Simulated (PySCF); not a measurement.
The scaffold cyclopropyl-X carries different groups X. Isolated molecules, 0 K electronic values unless said otherwise. One relaxed conformer stands for each flexible species; it need not be the lowest. Strings in code marks are SMILES.

The T1 excitation (TDA) from two functionals at the same geometries (B3LYP-D3(BJ)/def2-TZVP), both in PySCF: PBE-D3(BJ)/def2-TZVP and M06-2X/def2-TZVP. Excitations are Tamm–Dancoff values on a coarser integration grid. The basis has no diffuse functions, so Rydberg states are missing or too high.

```tsv
species	PBE-D3(BJ)/def2-TZVP (eV)	M06-2X/def2-TZVP (eV)
X = methoxy (`C1CC1OC` (C–O–C–C torsion 83°))	6.30	7.65
X = silyl	6.93	7.85
X = methylamino (`CNC1CC1` (C–N–C–C torsion 157°))	5.49	6.45
X = thioformyl	1.96	2.07
```

Over these rows, drawn at random from the members with no instability flagged (it was tested for open shells, ions and some series alone), PBE minus M06-2X: mean -0.84 eV, from -1.35 eV to -0.11 eV.
